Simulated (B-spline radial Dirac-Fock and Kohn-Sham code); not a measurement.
# Bk³⁺: N7-O45O45 lines in intermediate coupling

System: the Bk³⁺ ion, configuration 1s2 2s2 2p6 3s2 3p6 3d10 4s2 4p6 4d10 4f14 5s2 5p6 5d10 5f8 6s2 6p6, inside a Watson sphere of charge -3 and radius 1.8 Å (a model of the Madelung potential; inside it an electron's potential energy is raised by 24.0 eV).

Input of the calculation (task.json; shells as n, l, electrons):

```json
{"items": [{
  "Z": 97,
  "q": 3,
  "cfg": [[1, 0, 2], [2, 0, 2], [2, 1, 6], [3, 0, 2], [3, 1, 6], [3, 2, 10], [4, 0, 2], [4, 1, 6], [4, 2, 10], [4, 3, 14], [5, 0, 2], [5, 1, 6], [5, 2, 10], [5, 3, 8], [6, 0, 2], [6, 1, 6]],
  "A": 247,
  "rrms": 5.8153,
  "watson": [-3, 1.8],
  "do": ["binding", "quiet", "double"]
}]}
```

Command: `python xray_run.py task.json out`

Level of theory: Dirac-Fock (average of configuration) total-energy differences with a finite nucleus, the Breit interaction including its frequency dependence, and self-energy and vacuum-polarisation corrections; a radial B-spline solver. The two-hole levels come from diagonalising the Coulomb interaction among the jj configurations; intensities are independent-particle Coulomb rates. Kinetic energies are from the vacuum level. No correlation. Open outer shells are spectators and are not coupled to the holes.

```
kinetic energy (eV)  J  leading jj holes (weight)  leading LS term (weight)  intensity (%)
              191.6  0                O4O4 (0.97)                ¹S0 (0.56)            4.1
              197.5  2                O4O4 (0.99)                ³F2 (0.56)            3.0
              206.8  4                O4O5 (0.99)                ¹G4 (0.88)           51.1
              207.3  1                O4O5 (1.00)                ³P1 (1.00)            0.2
              208.3  2                O4O5 (0.98)                ³P2 (0.51)            4.3
              210.5  3                O4O5 (1.00)                ³F3 (1.00)            6.5
              215.3  0                O5O5 (0.97)                ³P0 (0.56)            2.0
              219.7  2                O5O5 (1.00)                ¹D2 (0.49)            8.8
              221.7  4                O5O5 (0.99)                ³F4 (0.88)           20.1
```

The strongest line, by its leading LS label ¹G4, lies at 206.8 eV. The mean weight of the leading component is 0.99 in jj and 0.72 in LS coupling, so jj labels describe these levels better.
